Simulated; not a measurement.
Reactions of CH5NOSSi (`N=C(S)[SiH2]O`).

Computed with an electronic-structure code on PBE0-D4/def2-TZVP structures; ΔE is electronic, products minus reactants. CCSD(T)/CBS is the MP2 limit (def2-TZVPP, def2-QZVPP) plus CCSD(T) − MP2 in def2-TZVPP, frozen cores. This one scheme is used for every species. For Ge outer-core shells are correlated without core-valence functions, which leaves a few kJ/mol of doubt a bond. Scalar relativity is left out up to krypton. One conformer a species, not always the lowest.

(1) Order these by ΔE at CCSD(T)/CBS, lowest first. (Estimate.)
A. `N=C(S)[SiH2]O` + `C#C[BH][ZnH]` → `O[SiH2][BH][ZnH]` + `C#CC(=N)S`
B. `N=C(S)[SiH2]O` + `C=N` → `C=NC(=N)S` + `O[SiH3]`
C. `N=C(S)[SiH2]O` + `N=CF` → `O[SiH2]/N=C/F` + `N=CS`
D. `N=C(S)[SiH2]O` + `FC#[C][GeH3]` → `O[SiH2]C#[C][GeH3]` + `N=C(F)S`
E. `N=C(S)[SiH2]O` + `CO[SiH2]SC` → `CO[SiH2]S[SiH2]O` + `CC(=N)S`
F. `N=C(S)[SiH2]O` + `C[SiH](O)O[SiH3]` → `C[SiH](O)O[SiH2]O` + `N=C([SiH3])S`

Largest T1 diagnostic: 0.016, for `C#C[BH][ZnH]`.

## Answers

(1) D (-118.2 kJ/mol), E (-109.2 kJ/mol), C (-54.8 kJ/mol), F (-11.0 kJ/mol), B (+32.9 kJ/mol), A (+97.4 kJ/mol).

Wall times of runs on species here: PBE0-D4/def2-TZVP vibrational analysis (13 runs), 11 s to 3.1 min each. They ran on 2 to 4 threads of various AMD EPYC, Arm Neoverse and Intel Xeon processors (where recorded), plus one NVIDIA H100 GPU for one of the runs. Some shared hosts and GPUs; development build.
